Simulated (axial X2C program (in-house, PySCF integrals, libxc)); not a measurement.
# Worked dissociation energy of LiFr: CCSD(T), with spin–orbit coupling

Calculated with an in-house relativistic program for diatomic molecules. Two-component (2c) means X2C with spin–orbit coupling and atomic mean-field two-electron Coulomb and Gaunt terms. Basis: Fr dyall-cv3z [16s18p12d6f1g], Li dyall-cv3z [7s8p2d] (cores contracted in-house); Gaussian nuclei, density fitting, unrestricted open shells. Masses: Fr 223.020 u, Li 7.016 u.

Molecular state: Ω = 0 (closed shell).

Correlated methods: 10 electrons correlated (number of frozen shells: Fr 5 s, 4 p, 3 d, 1 f; Li 1 s), 270 virtual spin orbitals or spinors in MP2, 90 natural virtuals in coupled cluster.

* E(Fr) (2M_J = 1): -24274.172621 hartree
* E(Li) (2M_J = 1): -7.433285 hartree
* E(LiFr) at Re: -24281.630196 hartree
* ωe: 183.3 cm⁻¹
* ωexe: 0.981 cm⁻¹

Problem. Work out De and D0.

Solution. De = -24274.172621 + (-7.433285) − (-24281.630196) = 0.02429 hartree = 0.661 eV. The zero-point energy is ωe/2 − ωexe/4 = 91 cm⁻¹ = 0.011 eV, so D0 = 0.650 eV.

Occupations by symmetry block were frozen at the best pattern of an incomplete PBE0 search. The closed shell is kept restricted, so the energy runs too high when the bond is stretched far. Dissociation energies refer to the lowest single-determinant-based atoms at the same level and basis. CCSD and (T) use frozen natural virtuals with an MP2 correction for the truncation; (T) itself is uncorrected, so its De runs slightly low.

Each atomic determinant is the lowest at this level and need not be a pure J level. Totals compare only within one Hamiltonian and basis.

Time and hardware: the run behind this (2 atoms in its input) took 20 s (wall time) on one thread of Arm Neoverse V2. The host was shared with other jobs, which can slow a run.
